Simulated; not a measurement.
A set of 12 reactions (ligand exchange), with CCSD(T)/CBS values in kJ/mol:

```json
{"reaction": "`N[SiH](F)Cl` + NH₃ → `N[SiH](N)F` + HCl", "ΔE": "33.9"}
{"reaction": "`[CH3][SnH2][C]#N` + `C=N` → `C=[N][SnH2][CH3]` + `C#N`", "ΔE": "39.9"}
{"reaction": "`N[Si]N` + HBr → `N[Si]Br` + NH₃", "ΔE": "-46.3"}
{"reaction": "`[OH][Zr]([F])([F])[F]` + `CC(C)N` → `CC(C)[NH][Zr]([F])([F])[F]` + H₂O", "ΔE": "55.4"}
{"reaction": "`CO[SiH2]C#N` + PH₃ → `N#C[SiH2]P` + CH₃OH", "ΔE": "76.2"}
{"reaction": "`O/[C]([GaH2])=N/[SiH3]` + `PP` → `P[PH][GaH2]` + `O/C=N/[SiH3]`", "ΔE": "-49.4"}
{"reaction": "`N[SiH](F)Cl` + H₂S → `N[SiH](F)S` + HCl", "ΔE": "39.7"}
{"reaction": "`[MgH][Br]` + `CNC` → `C[N](C)[MgH]` + HBr", "ΔE": "166.3"}
{"reaction": "`CBOC` + CH₃NH₂ → `CBNC` + CH₃OH", "ΔE": "1.2"}
{"reaction": "`[CH3][Ge]([CH3])([F])[Cl]` + `C[SeH]` → `C[Se][Ge]([CH3])([F])[Cl]` + CH₄", "ΔE": "-65.9"}
{"reaction": "`O=C(S)N[SiH3]` + `O[SiH2][SiH2]O` → `O[SiH2][SiH2]O[SiH3]` + `NC(=O)S`", "ΔE": "-47.6"}
{"reaction": "`NC[SiH2]P` + H₂Se → `P[SeH]` + `NC[SiH3]`", "ΔE": "6.5"}
```

Gas-phase electronic energies from the program, PBE0-D4/def2-TZVP geometries. CBS: MP2 limit from def2 TZ/QZ plus the TZ coupled-cluster correction, frozen cores. This one scheme is used for every species. Double bonds are as drawn, so ΔE can hold a change between cis and trans. Functionals use def2-TZVPP. B3LYP here is the variant with VWN-RPA as its local correlation; programs differ in this. def2 core potentials past Kr. For Br, Ga, Ge, Mg, Se, Sn, Zr outer-core shells are correlated without core-valence functions, which leaves a few kJ/mol of doubt a bond. Scalar relativity is left out up to krypton. Each species was taken in one conformer, which may not be the lowest.

Give the mean, mean absolute and largest difference (level minus CCSD(T)/CBS, kJ/mol) for: PBE-D4, PBE0-D4, B3LYP-D4, ωB97X-V, ωB97M-V, B2PLYP, r2SCAN, B3LYP, HF/def2-TZVPP, MP2/def2-TZVPP, CCSD(T)/def2-TZVPP, HF/CBS(def2), MP2/CBS(def2), CCSD/CBS(def2). (Best estimate.)

Computed: 
```csv
level,mean,mean absolute,largest
PBE-D4,-3.4,5.2,-18.5
PBE0-D4,-1.3,4.3,-13.8
B3LYP-D4,-0.6,2.7,-7.2
ωB97X-V,3.0,3.3,10.9
ωB97M-V,2.5,2.8,8.9
B2PLYP,1.6,3.1,11.9
r2SCAN,0.3,3.2,9.1
B3LYP,2.0,4.3,18.3
HF/def2-TZVPP,8.7,13.5,37.5
MP2/def2-TZVPP,-0.1,1.5,4.3
CCSD(T)/def2-TZVPP,1.4,2.3,4.3
HF/CBS(def2),8.8,14.1,36.0
MP2/CBS(def2),-1.4,2.5,-6.8
CCSD/CBS(def2),1.4,2.2,4.7
```

The largest T1 diagnostic in the set is 0.017, for `[OH][Zr]([F])([F])[F]` (customary mark 0.02).

CCSD(T)/CBS is a level of theory with its own doubt, and the functionals carry their triple-zeta basis error, so these figures describe this set and don't rank the functionals.

Wall times of runs on species here (2 to 16 atoms): PBE0-D4/def2-TZVPP single point (43 runs), 0.2 to 8.5 s each on 2 to 4 threads, plus one NVIDIA H100 GPU for 2 of the runs; B97M-V/def2-TZVPP single point (38 runs), 0.55 to 14 s each on 2 to 4 threads, plus one NVIDIA H100 GPU for 2 of the runs; wB97M-V/def2-TZVPP single point (43 runs), 0.55 to 20 s each on 2 to 4 threads, plus one NVIDIA H100 GPU for 2 of the runs; PBE0-D4/def2-TZVP vibrational analysis (36 runs), 0.8 s to 4 min each on 2 to 4 threads. They ran on various AMD EPYC, Arm Neoverse and Intel Xeon processors (where recorded). Some hosts and some GPUs were shared with other jobs. The program was a development build.
